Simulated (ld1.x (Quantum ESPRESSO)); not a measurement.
**Building the PAW potential for Cu (Z = 29) (revPBE, scalar-relativistic).**

```
Element                 : copper
Generator               : ld1.x (Quantum ESPRESSO) 7.5
Type                    : PAW
Functional              : revPBE
Relativity              : scalar-relativistic
Frozen core             : [Ne]
Valence charge          : 19
Reference configuration : 3s2 3p6 3d10 4s1 4p0
Partial waves           : 3s (bound): rcut 0.95, rcutus 1.05 bohr; 4s (bound): rcut 0.95, rcutus 1.05 bohr; 3p (bound): rcut 1.20, rcutus 1.25 bohr; 4p (bound, empty): rcut 1.20, rcutus 1.25 bohr; 3d (bound): rcut 1.00, rcutus 1.30 bohr; 3d channel at 1.95 Ry: rcut 1.00, rcutus 1.30 bohr
Local potential         : all-electron potential smoothed inside 0.95 bohr (lloc = -1)
Core correction         : Bessel-smoothed model core, default radius (core density twice the valence density)
Augmentation charge     : GAUSS, radius 1.10 bohr
```

All-electron outer shells of the reference configuration (revPBE, scalar-relativistic, ld1.x):

```csv
shell,level (eV),outermost node (bohr),outermost maximum (bohr)
2s,-1062.56,0.07,0.20
2p,-916.85,–,0.16
3s,-114.72,0.29,0.61
3p,-72.11,0.26,0.62
3d,-4.96,–,0.60
4s,-4.51,0.89,2.27
4p,-0.68,0.97,3.74
```

Calculated quality:

```
Largest excitation error                  : -549 meV (all-electron minus pseudo) for 3s2 3p6 3d7 4s0 4p0, out of 7 test configurations
Lowest eigenvalue of the overlap operator : -3.78 (p channel); it is negative, so in a basis up to 400 Ry S is not positive definite and the file is unfit for use
```

The ghost test of this file was not conclusive. Its overlap operator is not positive definite in a basis up to 400 Ry (lowest eigenvalue p -3.78), so the file is unfit for use: the generalised eigenproblem breaks down once the basis is large enough, and its test numbers describe a broken file.

Generation and tests took about 2.4 s on one core of a shared server CPU.
